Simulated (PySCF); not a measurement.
PySCF 2.14 output of an unrestricted BLYP calculation on a single atom or ion in cc-pVDZ-X2C, with the spin-free X2C one-electron Hamiltonian (Gaussian nucleus):

```
SCF conv_tol = 1e-09
number electrons alpha = 51  beta = 44
    A. D. Becke.,  Phys. Rev. A 38, 3098 (1988)
    C. Lee, W. Yang, and R. G. Parr.,  Phys. Rev. B 37, 785 (1988)
    B. Miehlich, A. Savin, H. Stoll, and H. Preuss.,  Chem. Phys. Lett. 157, 200 (1989)
cycle= 1 E= -30395.535463153  delta_E= -0.0249  |g|= 0.19  |ddm|= 1.02
cycle= 2 E= -30395.521982497  delta_E= 0.0135  |g|= 0.317  |ddm|= 0.36
cycle= 3 E= -30395.5419332056  delta_E= -0.02  |g|= 0.0101  |ddm|= 0.274
cycle= 4 E= -30395.5419600604  delta_E= -2.69e-05  |g|= 0.00124  |ddm|= 0.029
cycle= 5 E= -30395.5419606353  delta_E= -5.75e-07  |g|= 0.000122  |ddm|= 0.00368
cycle= 6 E= -30395.5419606389  delta_E= -3.58e-09  |g|= 5.49e-06  |ddm|= 0.000129
cycle= 7 E= -30395.5419606389  delta_E= 2.18e-11  |g|= 3.39e-07  |ddm|= 4.63e-05
converged SCF energy = -30395.5419606389  <S^2> = 15.757097  2S+1 = 8.0017741
```

The run itself started from symmetry-adapted Hartree-Fock orbitals and held the occupation by maximum overlap, on a logarithmic radial grid, so the iterations belong to that start.

Task: Which element, charge and spin multiplicity is this?

Result: Am (americium, neutral), multiplicity 8; the state was [Rn] 5f7 7s2, high-spin 8S determinant.

Spin-orbit coupling, which splits the p, d and f shells strongly at this Z, is absent.
